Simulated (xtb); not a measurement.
Someone meant to run xtb with GFN2-xTB on C2H10BN, charge -1, doublet, at the geometry of the source list (a state made from the parent by changing its charge; the spin is typed, not shown lowest).

xtb was given this input:
```
$ xtb mol.xyz --gfn 2 --chrg 0 --uhf 1 --json

# file mol.xyz
14

B      1.25460000     0.28220000     0.81690000
H      1.84900000    -0.72330000     1.06550000
H      1.76290000     0.91750000    -0.05490000
H      1.03460000     0.93010000     1.79660000
C     -0.10710000    -1.14110000    -0.83750000
N     -0.21740000    -0.18940000     0.25800000
C     -1.03850000     0.95350000    -0.11320000
H     -1.08970000    -1.47870000    -1.18160000
H      0.41760000    -0.66330000    -1.66360000
H      0.47850000    -1.99910000    -0.51580000
H     -0.63880000    -0.65320000     1.05850000
H     -2.04080000     0.64840000    -0.42920000
H     -0.55050000     1.48220000    -0.93080000
H     -1.11440000     1.63410000     0.73130000
```

The log (banner, timings and long lists left out):

```
   ID    Z sym.   atoms
    1    5 B      1
    2    1 H      2-4, 8-14
    3    6 C      5, 7
    4    7 N      6

           -------------------------------------------------
          |                Calculation Setup                |
           -------------------------------------------------

           -------------------------------------------------
          |                 G F N 2 - x T B                 |
           -------------------------------------------------

          ...................................................
          :                      SETUP                      :
          :.................................................:
          :  # basis functions                  26          :
          :  # atomic orbitals                  26          :
          :  # shells                           18          :
          :  # electrons                        26          :
          :  max. iterations                   250          :
          :  Hamiltonian                  GFN2-xTB          :
          :  restarted?                      false          :
          :  GBSA solvation                  false          :
          :  PC potential                    false          :
          :  electronic temp.          300.0000000     K    :
          :  accuracy                    1.0000000          :
          :  -> integral cutoff          0.2500000E+02      :
          :  -> integral neglect         0.1000000E-07      :
          :  -> SCF convergence          0.1000000E-05 Eh   :
          :  -> wf. convergence          0.1000000E-03 e    :
          :  Broyden damping             0.4000000          :
          :  net charge                          0          :
          :  unpaired electrons                  1          :
          ...................................................

 iter      E             dE          RMSdq      gap      omega  full diag
   1    -13.5387513 -0.135388E+02  0.631E+00   11.66       0.0  T
   2    -13.6971125 -0.158361E+00  0.423E+00   10.39       1.0  T
   3    -13.7057719 -0.865946E-02  0.206E+00    9.71       1.0  T
   4    -13.7063427 -0.570722E-03  0.560E-01    9.53       1.0  T
   5    -13.7081485 -0.180587E-02  0.291E-01    9.43       1.0  T
   6    -13.7083815 -0.232964E-03  0.663E-02    9.46       1.0  T
   7    -13.7084359 -0.543673E-04  0.108E-02    9.49       2.5  T
   8    -13.7084350  0.850038E-06  0.866E-03    9.49       3.1  T
[...]
         :: total energy             -13.535703062278 Eh    ::
[...]
    13   1 H        0.925     0.074     2.043     2.235
    14   1 H        0.925     0.073     2.056     2.243

 Mol. C6AA /au·bohr⁶  :       1416.844588
 Mol. C8AA /au·bohr⁸  :      27793.026022
 Mol. α(0) /au        :         57.680848

Wiberg/Mayer (AO) data.
largest (>0.10) Wiberg bond orders for each atom

 ---------------------------------------------------------------------------
     #   Z sym  total        # sym  WBO       # sym  WBO       # sym  WBO
 ---------------------------------------------------------------------------
     1   5 B    3.512 --     3 H    0.959     2 H    0.954     4 H    0.954
                             6 N    0.622
     2   1 H    0.966 --     1 B    0.954
     3   1 H    0.968 --     1 B    0.959
     4   1 H    0.965 --     1 B    0.954
     5   6 C    3.966 --     6 N    1.001     8 H    0.981    10 H    0.981
                             9 H    0.980
     6   7 N    3.584 --     5 C    1.001     7 C    1.001    11 H    0.943
                             1 B    0.622
     7   6 C    3.965 --     6 N    1.001    12 H    0.981    14 H    0.981
                            13 H    0.980
     8   1 H    0.998 --     5 C    0.981
     9   1 H    0.995 --     5 C    0.980
    10   1 H    0.995 --     5 C    0.981
    11   1 H    0.969 --     6 N    0.943
    12   1 H    0.998 --     7 C    0.981
    13   1 H    0.995 --     7 C    0.980
    14   1 H    0.995 --     7 C    0.981
 ---------------------------------------------------------------------------

Topologies differ in total number of bonds
Writing topology from bond orders to xtbtopo.mol

molecular dipole:
                 x           y           z       tot (Debye)
 q only:       -1.611      -0.468      -0.751
   full:       -2.035      -0.650      -0.774       5.774
molecular quadrupole (traceless):
                xx          xy          yy          xz          yz          zz
 q only:       -3.036      -1.678       2.828      -3.497      -0.477       0.208
  q+dip:       -4.145      -1.479       3.114      -5.277      -1.631       1.031
   full:       -3.619      -1.442       2.997      -4.690      -1.221       0.623

           -------------------------------------------------
          | TOTAL ENERGY              -13.535703062278 Eh   |
          | GRADIENT NORM               0.002277280397 Eh/α |
          | HOMO-LUMO GAP               9.486752024987 eV   |
           -------------------------------------------------

normal termination of xtb
```

### Question
Find the mistake and give the fix.

### Answer
The charge was typed as 0. The run ends without an error, but with the wrong result: -13.53570 Eh against -13.42715 Eh for the correct input (-68.1 kcal/mol). Signs: gap 9.49 eV in place of 2.04 eV; gradient norm 0.002 Eh/bohr in place of 0.323 Eh/bohr. Mend: --chrg -1.
```diff
-$ xtb mol.xyz --gfn 2 --chrg 0 --uhf 1 --json
+$ xtb mol.xyz --gfn 2 --chrg -1 --uhf 1 --json
```
